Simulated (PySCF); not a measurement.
Here is a job for PySCF: neutral SeF₄, held at the nearly square-pyramidal geometry of its anion rather than in its own see-saw structure.
```python
from pyscf import gto, scf

mol = gto.M(
    atom='''
Se   -0.000257    0.000685    0.132425
F     1.147607    1.568263   -0.130961
F     1.569159   -1.147982   -0.116094
F    -1.147122   -1.569557   -0.119176
F    -1.568674    1.146688   -0.134043
''',
    basis='3-21g',
    charge=0,
    spin=0,
    verbose=4,
)

mf = scf.RHF(mol)
mf.kernel()
```

**Question.** What does this run give for the HOMO energy, HOMO-LUMO gap, nuclear repulsion energy?

**Answer.** 
| Property | Value |
|---|---|
| HOMO energy | -13.10 eV |
| HOMO-LUMO gap | 9.21 eV |
| nuclear repulsion energy | 414.7776 Eh |
